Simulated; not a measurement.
Task: Ra3+, configuration [Hg] 6p5 (the NIST ground configuration). Method: scalar-relativistic Kohn-Sham, RPBE, spin-polarised, spherical densities, finite nucleus; open shells are filled with parallel spins first (spin-orbit coupling, left out, can overturn this in heavy ions); Fermi nuclear charge, rms radius 5.7211 fm; computed with a radial shooting solver on a logarithmic mesh with Libxc functionals. Some entries of the table are withheld. Estimate them.

orbital,occ.,eigenvalue (hartree),<r> (bohr)
1s up,1,-3827.371,0.01456
1s down,1,-3827.370,0.01456
2s up,1,-704.2209,0.06121
2s down,1,-704.2204,0.06121
2p up,3,-593.8038,0.05640
2p down,3,-593.8028,0.05640
3s up,1,-175.3800,0.1579
3s down,1,-175.3793,0.1579
3p up,3,-144.3418,0.1611
3p down,3,-144.3409,0.1611
3d up,5,-115.4863,0.1463
3d down,5,-115.4855,0.1463
4s up,1,-43.71241,0.3439
4s down,1,-43.71120,0.3439
4p up,3,-33.55129,0.3687
4p down,3,-33.55001,0.3687
4d up,5,-22.67531,0.3842
4d down,5,-22.67388,0.3842
4f up,7,-10.92077,0.3876
4f down,7,-10.91921,0.3876
5s up,1,-9.80080,0.7317
5s down,1,-9.79755,0.7318
5p up,3,-6.76698,0.8252
5p down,3,-6.76405,0.8250
5d up,5,-3.44060,0.9939
5d down,5,-3.43534,0.9921
6s up,1,-2.15403,1.648
6s down,1,-2.12720,1.644
6p up,3,-1.44732,1.992
6p down,2,-1.41682,1.996
6d up,0,-0.74893,2.832
7s up,0,(1),3.585
6d down,0,-0.72757,2.874
7s down,0,(2),3.606
5f up,0,-0.68968,1.895
5f down,0,-0.66826,1.897

Result: 
(1) 7s up eigenvalue (hartree): -0.73274
(2) 7s down eigenvalue (hartree): -0.72254

Timing: the run behind this took 0.31 s on one thread (processor not recorded).
